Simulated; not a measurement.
Fr65+, configuration [Ar] 3d2 4s2 (not the ground configuration). Method: Dirac Kohn-Sham, PBE, spin-unpolarised, spherical densities, point nucleus; open shells fill j = l - 1/2 first; computed with a radial shooting solver on a logarithmic mesh with Libxc functionals.

Normalised radial functions P(r) = r R(r) (large component), r in bohr:

| r | 3p1/2 | 4s1/2 | 4p1/2 |
|---|---|---|---|
| 0.00117 | 0.0924 | 0.3430 | 0.0575 |
| 0.001475 | 0.1159 | 0.3968 | 0.0721 |
| 0.00186 | 0.1464 | 0.4548 | 0.0911 |
| 0.002346 | 0.1862 | 0.5150 | 0.1158 |
| 0.002958 | 0.2386 | 0.5739 | 0.1483 |
| 0.003761 | 0.3100 | 0.6277 | 0.1927 |
| 0.004743 | 0.4007 | 0.6643 | 0.2490 |
| 0.005981 | 0.5183 | 0.6743 | 0.3217 |
| 0.007543 | 0.6681 | 0.6433 | 0.4140 |
| 0.009513 | 0.8534 | 0.5546 | 0.5277 |
| 0.01209 | 1.0806 | 0.3853 | 0.6656 |
| 0.01525 | 1.3221 | 0.1375 | 0.8096 |
| 0.01923 | 1.5548 | -0.1853 | 0.9429 |
| 0.02426 | 1.7238 | -0.5456 | 1.0281 |
| 0.03083 | 1.7421 | -0.8733 | 1.0055 |
| 0.03889 | 1.5019 | -1.0219 | 0.8075 |
| 0.04904 | 0.9174 | -0.8692 | 0.3847 |
| 0.06185 | -0.0248 | -0.3413 | -0.2465 |
| 0.07799 | -1.1891 | 0.4682 | -0.9404 |
| 0.09915 | -2.2948 | 1.2396 | -1.4043 |
| 0.125 | -2.8642 | 1.4013 | -1.2384 |
| 0.1577 | -2.6993 | 0.6451 | -0.3101 |
| 0.1989 | -1.9340 | -0.7753 | 1.0480 |
| 0.2508 | -1.0208 | -1.9885 | 2.0695 |
| 0.3188 | -0.3594 | -2.1780 | 2.1193 |
| 0.4021 | -0.0831 | -1.4283 | 1.3607 |
| 0.5071 | -0.0110 | -0.5731 | 0.5464 |
| 0.6395 | -0.0007 | -0.1313 | 0.1272 |
| 0.8064 | 0.0000 | -0.0153 | 0.0153 |

3p1/2: eigenvalue -8675.6 eV, 1 radial node at r = 0.0615 bohr, <r> = 0.142 bohr, 90 % of the charge inside 0.214 bohr. 4s1/2: eigenvalue -4597.4 eV, 3 radial nodes at r = 0.0169, 0.0686, 0.176 bohr, <r> = 0.291 bohr, 90 % of the charge inside 0.412 bohr. 4p1/2 (empty): eigenvalue -4483.7 eV, 2 radial nodes at r = 0.0569, 0.167 bohr, <r> = 0.284 bohr, 90 % of the charge inside 0.406 bohr.

The run behind this took 0.08 s of wall time on one thread (processor not recorded).
